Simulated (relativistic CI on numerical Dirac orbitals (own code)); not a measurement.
# Pa⁴⁺ (5f) in a crystal field

Calculated by Dirac-Coulomb-Breit CI, separate exchange-only KLI orbitals for each configuration, model QED (radiative potential, 1s self-energy scaled to tabulated hydrogen-like ionisation energies), valence Slater integrals scaled by 0.85, one configuration in a parametric crystal field (own radial code).

Field parameters in Wybourne normalisation; cubic f-shell fields have B⁴₄ = √(5/14) B⁴₀ and B⁶₄ = −√(7/2) B⁶₀. The field is a parameter set, without covalency.

S is read from ⟨S²⟩ = S(S + 1).

Levels (cm⁻¹, degeneracy): 0 (2), 1161 (4), 5778 (2), 6683 (4), 8280 (2).

Problem. Which field gives this pattern?
A. Oh, B40 = 2060, B60 = 1530 cm⁻¹
B. Oh, B40 = 5510, B60 = 2880 cm⁻¹
C. Oh, B40 = 9140, B60 = 1500 cm⁻¹

Solution. B. Oh, B40 = 5510, B60 = 2880 cm⁻¹, ground level with S = 0.50.
